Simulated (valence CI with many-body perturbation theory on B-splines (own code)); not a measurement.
Values are calculated unless marked as measured or tabulated.
**Th XXVII: magnetic and hyperfine properties of the levels**

Level of theory: relativistic CI+MBPT: four valence electrons over a frozen Dirac-Fock core [Kr] 4d10 4f14, radial functions for each j: 11 s, 11 p, 10 d, 8 f, 5 g, 2 h, with the one-electron correlation potential Σ1, the two-electron term Σ2, the three-electron term Σ3, Breit, model QED; selected CI, second order for the rest, scaled by the run's own slope (own B-spline code, finite nucleus).

No measured spectrum was set against this ion. As an estimate, large intervals hold to a few tenths of a per cent, small ones and those within an open d or f shell to about a per cent. The list stops below the first excitations out of the core.

A/g_I is the dipole constant over the nuclear g factor μ/I (μ in nuclear magnetons, uniformly magnetised nucleus), B/Q the quadrupole constant per barn. Both hold the static response of the core; the bare values leave it out. Large factors of s and p1/2 electrons are usually good to 5 to 10 %; those of open d and f shells near neutrality can be off by tens of per cent, and small factors of p3/2, d and f electrons come from cancelling terms and can be off by a factor of two or in sign, in half-filled shells by more. B is blank for J = 1/2, where it vanishes, and for nearly pure S terms. Energies count from the lowest level. Levels with J = 0 are left out.

Levels are named by their leading jj configuration (3d3/2^4 stands for four electrons in 3d with j = 3/2), which in mixed levels can hold well under half, so a name can repeat and another be missing.

```tsv
Level	E (cm⁻¹)	g	A/g_I (MHz)	A/g_I bare	B/Q (MHz/b)	B/Q bare
(5s^2 5p1/2 5p3/2) J=1	455180	1.499	-55200	-54500	29200	27500
(5s^2 5p1/2 5p3/2) J=2	475190	1.179	107000	102000	50700	47900
(5s^2 5p3/2^2) J=2	946170	1.317	26900	24700	7420	7050
(5s 5p1/2^2 5p3/2) J=2	952770	1.565	284000	270000	52000	49100
(5s 5p1/2^2 5p3/2) J=1	1018600	1.078	-225000	-217000	38600	36600
```

**Question.** Take the isotope of mass number 229, with I = 5/2, μ = 0.46 μN and Q = 3.11 b. What is the hyperfine structure of (5s 5p1/2^2 5p3/2) J=2?

**Answer.** From the table A = 52200 MHz, B = 162000 MHz. Shifts from the centre of gravity in MHz: F = 1/2: -252000, F = 3/2: -247000, F = 5/2: -197000, F = 7/2: -42800, F = 9/2: 302000.

Timing: a run of the calculation behind this took 1.9 min of wall time on one thread of Arm Neoverse V1. The host was shared with other jobs.
